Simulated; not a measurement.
The same ligand exchange along the group B, Al, Ga, In.

Gas-phase electronic energies from the program, PBE0-D4/def2-TZVP geometries. CCSD(T)/CBS is the MP2 limit (def2-TZVPP, def2-QZVPP) plus CCSD(T) − MP2 in def2-TZVPP, frozen cores. This one scheme is used for every species. Functionals use def2-TZVPP. def2 core potentials past Kr. For Ga, In outer-core shells are correlated without core-valence functions, which leaves a few kJ/mol of doubt a bond. Scalar relativity is left out up to krypton. One conformer a species, not always the lowest.

```json
{"reaction": "`COB(Cl)Cl` + CH₃SH → `CSB(Cl)Cl` + CH₃OH", "r2SCAN-D4 (kcal/mol)": "12.9", "LDA (SPW92) (kcal/mol)": "13.0"}
{"reaction": "`C[O][Al]([Cl])[Cl]` + CH₃SH → `C[S][Al]([Cl])[Cl]` + CH₃OH", "r2SCAN-D4 (kcal/mol)": "5.7", "LDA (SPW92) (kcal/mol)": "4.5"}
{"reaction": "`C[O][Ga]([Cl])[Cl]` + CH₃SH → `C[S][Ga]([Cl])[Cl]` + CH₃OH", "r2SCAN-D4 (kcal/mol)": "-9.5", "LDA (SPW92) (kcal/mol)": "-9.9"}
{"reaction": "`C[O][In]([Cl])[Cl]` + CH₃SH → `C[S][In]([Cl])[Cl]` + CH₃OH", "r2SCAN-D4 (kcal/mol)": "-16.9", "LDA (SPW92) (kcal/mol)": "-17.6"}
```

**Question.** Give the CCSD(T)/CBS values in the same order. (Estimate.)

**Answer.** The program gave: 13.2, 5.6, -9.5, -16.5 kcal/mol.

Largest T1 diagnostic: 0.015, for `C[O][In]([Cl])[Cl]`.

Wall times of runs on species here (6 to 8 atoms): PBE0-D4/def2-TZVPP single point (10 runs), 0.35 to 17 s each; PBE0-D4/def2-TZVP vibrational analysis (10 runs), 7.5 s to 4.3 min each. They ran on 2 to 4 threads of various AMD EPYC, Arm Neoverse and Intel Xeon processors (where recorded). Some hosts were shared, and the program was a development build.
